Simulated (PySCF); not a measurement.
Ligand exchange on a metal centre used in film growth or etching (Mo NH2-CH3). All species are isolated molecules in the gas phase. One relaxed conformer stands for each flexible species; it need not be the lowest.

Level of theory: PBE-D3(BJ)/def2-TZVP // BP86-D3(BJ)/def2-SVP in PySCF. 

| species | HOMO (eV) | mean distance from the central atom to its bonded neighbours (Å) | LUMO (eV) |
|---|---|---|---|
| 0 of 6 NH2 replaced by CH3 | -4.91 | 2.002 | -2.45 |
| 1 of 6 NH2 replaced by CH3 | -4.94 | 2.034 | -2.46 |
| 2 of 6 NH2 replaced by CH3 | -5.10 | 2.060 | ? |
| 3 of 6 NH2 replaced by CH3 ([Mo(NH2)3(CH3)3]) | ? | 2.089 | ? |
| 4 of 6 NH2 replaced by CH3 ([Mo(NH2)2(CH3)4]) | -5.52 | 2.113 | -3.36 |
| 6 of 6 NH2 replaced by CH3 ([Mo(CH3)6]) | ? | 2.159 | -3.04 |

Question: Complete the blanks.

Answer: 
- 2 of 6 NH2 replaced by CH3, LUMO (eV): -2.72
- 3 of 6 NH2 replaced by CH3 ([Mo(NH2)3(CH3)3]), HOMO (eV): -5.46
- 3 of 6 NH2 replaced by CH3 ([Mo(NH2)3(CH3)3]), LUMO (eV): -3.18
- 6 of 6 NH2 replaced by CH3 ([Mo(CH3)6]), HOMO (eV): -5.85
